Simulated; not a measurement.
All-electron atom: Rb4+ in [Ar] 3d10 4s2 4p1 4d2 (not the ground configuration). Calculated with a radial shooting solver on a logarithmic mesh with Libxc functionals: non-relativistic Kohn-Sham, r2SCAN, spin-polarised, spherical densities, point nucleus; open shells are filled with parallel spins first (spin-orbit coupling, left out, can overturn this in heavy ions); meta-GGA in the generalised Kohn-Sham scheme; relativity is left out, which matters for an element this heavy.

Radial electron density D(r) = 4 pi r^2 rho(r):

```
   r/bohr * D(r) (the largest magnitude, 55, reaches the edge; | marks zero)
 0.001362 |*
 0.001773 |*
 0.002327 | *
  0.00303 |  *
 0.003977 |    *
 0.005179 |       *
 0.006798 |           *
 0.008852 |                 *
  0.01162 |                        *
  0.01513 |                                *
  0.01986 |                                        *
  0.02586 |                                            *
  0.03394 |                                            *
   0.0442 |                                        *
  0.05755 |                                     *
  0.07554 |                                        *
  0.09836 |                                                *
   0.1291 |                                                      *
   0.1681 |                                               *
   0.2207 |                                   *
   0.2873 |                               *
   0.3771 |                                     *
   0.4911 |                                   *
   0.6446 |                     *
   0.8394 |         *
    1.102 |    *
    1.435 |   *
    1.868 |  *
    2.452 |*
    3.193 *
    4.191 *
    5.457 *
```

D(r) has 3 maxima, at r = 0.0294, 0.129, 0.418 bohr, and minima at 0.0599, 0.267 bohr, inside which lie 2.08, 11.12 electrons.

Run time: the calculation behind this took 0.14 s (wall time) on one thread (processor not recorded).
